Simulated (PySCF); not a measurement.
Be(SeH)2 (BeH2Se2), SMILES [SeH][Be][SeH]. Heavy atoms are numbered as in [Be:1]([SeH:2])[SeH:4]. Hydrogens are named by the atom that carries them.

Geometry: B3LYP-D3(BJ)/def2-TZVP. Other conformers were not sampled.

The numbers are results of M06-2X/def2-TZVPD (PySCF), not measurements.

Mulliken values depend strongly on the basis, most of all with diffuse functions as here. ESP charges are fitted to the potential on shells at 1.4 to 2.0 van der Waals radii. Atomic charges (e), one atom of each kind:

```
atom       Mulliken    IAO  meta-Löwdin  ESP fit
---------  --------  -----  -----------  -------
Be1            0.07   1.36         1.16     0.34
Se2 (SeH)     -0.19  -0.74        -0.65    -0.27
H on Se2       0.15   0.06         0.07     0.10
```
